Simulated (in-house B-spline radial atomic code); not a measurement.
**Binding energies in the neptunium ion Np²⁺**

NIST's tabulated ground configuration is [Rn] 5f5; each binding energy is the energy of the ion with one electron taken from that subshell, relaxed, less that of the parent. Method: Dirac-Kohn-Sham B3LYP, spherical fractional occupations, Fermi nucleus of rms radius 5.74355 fm. Calculated with an all-electron radial atomic-structure program (B-spline basis). Energies include first-order Breit, QED and recoil terms.

Caution: exact exchange at fractional occupations of open shells leaves self-interaction of up to several eV.

| subshell | X-ray name | binding energy (eV) | -ε (eV) | relaxation (eV) |
| --- | --- | --- | --- | --- |
| 1s | K | 118931 | 118906.8 | -705.1 |
| 2s | L1 | 22372.5 | 22347.7 | -129.3 |
| 2p1/2 | L2 | 21642 | 21572.6 | -171.9 |
| 2p3/2 | L3 | 17616.1 | 17532.5 | -141.3 |
| 3s | M1 | 5700.6 | 5686.4 | -36.8 |
| 3p1/2 | M2 | 5348.1 | 5329.5 | -40.3 |
| 3p3/2 | M3 | 4420 | 4394.1 | -37.5 |
| 3d3/2 | M4 | 3861.6 | 3823.7 | -46.0 |
| 3d5/2 | M5 | 3675 | 3635.3 | -45.2 |
| 4s | N1 | 1485.5 | 1475.2 | -15.9 |
| 4p1/2 | N2 | 1323.6 | 1312.7 | -16.0 |
| 4p3/2 | N3 | 1080.4 | 1066.9 | -15.9 |
| 4d3/2 | N4 | 821.3 | 806.4 | -16.1 |
| 4d5/2 | N5 | 776.9 | 761.3 | -16.2 |
| 4f5/2 | N6 | 435.7 | 418.6 | -16.9 |
| 4f7/2 | N7 | 424.3 | 406.8 | -17.0 |
| 5s | O1 | 347.3 | 340.5 | -8.1 |
| 5p1/2 | O2 | 283 | 276.3 | -7.8 |
| 5p3/2 | O3 | 224.9 | 217.4 | -8.0 |
| 5d3/2 | O4 | 129.6 | 122.3 | -7.4 |
| 5d5/2 | O5 | 121 | 113.5 | -7.5 |
| 6s | P1 | 67.73 | 62.62 | -5.36 |
| 6p1/2 | P2 | 48.61 | 43.73 | -5.06 |
| 6p3/2 | P3 | 39.15 | 34.20 | -5.01 |
| 5f | - | 19.81 | 13.74 | -5.98 |

Relaxation = -ε minus the binding energy without Breit, QED and recoil terms. With a density functional, K lines can miss by some tenths of a per cent, more in light atoms. For a density functional the relaxation so defined is negative, because -ε of a Kohn-Sham level is smaller than the binding energy.

Emission lines follow as differences of binding energies, with λ = 12398.42 eV·Å / E:

```json
{"line": "K-L3", "holes": "1s → 2p3/2", "energy (eV)": "101314.9", "wavelength (Å)": "0.12238"}
{"line": "K-L2", "holes": "1s → 2p1/2", "energy (eV)": "97289.0", "wavelength (Å)": "0.12744"}
{"line": "K-M3", "holes": "1s → 3p3/2", "energy (eV)": "114511.0", "wavelength (Å)": "0.10827"}
{"line": "L3-M5", "holes": "2p3/2 → 3d5/2", "energy (eV)": "13941.1", "wavelength (Å)": "0.88934"}
{"line": "L2-M4", "holes": "2p1/2 → 3d3/2", "energy (eV)": "17780.4", "wavelength (Å)": "0.69731"}
{"line": "L1-M3", "holes": "2s → 3p3/2", "energy (eV)": "17952.5", "wavelength (Å)": "0.69062"}
{"line": "L3-M1", "holes": "2p3/2 → 3s", "energy (eV)": "11915.5", "wavelength (Å)": "1.0405"}
{"line": "L2-N4", "holes": "2p1/2 → 4d3/2", "energy (eV)": "20820.7", "wavelength (Å)": "0.59549"}
{"line": "M5-N7", "holes": "3d5/2 → 4f7/2", "energy (eV)": "3250.7", "wavelength (Å)": "3.8141"}
{"line": "M4-N6", "holes": "3d3/2 → 4f5/2", "energy (eV)": "3425.9", "wavelength (Å)": "3.619"}
```

Q: What screening constant σ does Moseley's law, E = (3/4)·13.6057 eV·(Z - σ)², need for K-L3?

A: σ = -6.64.

Moseley's non-relativistic formula needs a falling, then negative, screening constant for heavy elements, because relativity binds the 1s electron more strongly than the formula allows.

Q: What does it cost to remove both a 3p3/2 and a 5d3/2 electron?

A: 4570.5 eV, which is 20.84 eV more than the two single binding energies together.

Q: What does it cost to remove both a 4p3/2 and a 4d5/2 electron?

A: 1893.4 eV, which is 36.1 eV more than the two single binding energies together.

Q: What does it cost to remove both a 4p3/2 and a 4f5/2 electron?

A: 1553.5 eV, which is 37.36 eV more than the two single binding energies together.

Cost: 38 timed runs behind this took 2.1 to 3.7 s of wall time each (median 2.5 s), on one thread (processor not recorded).
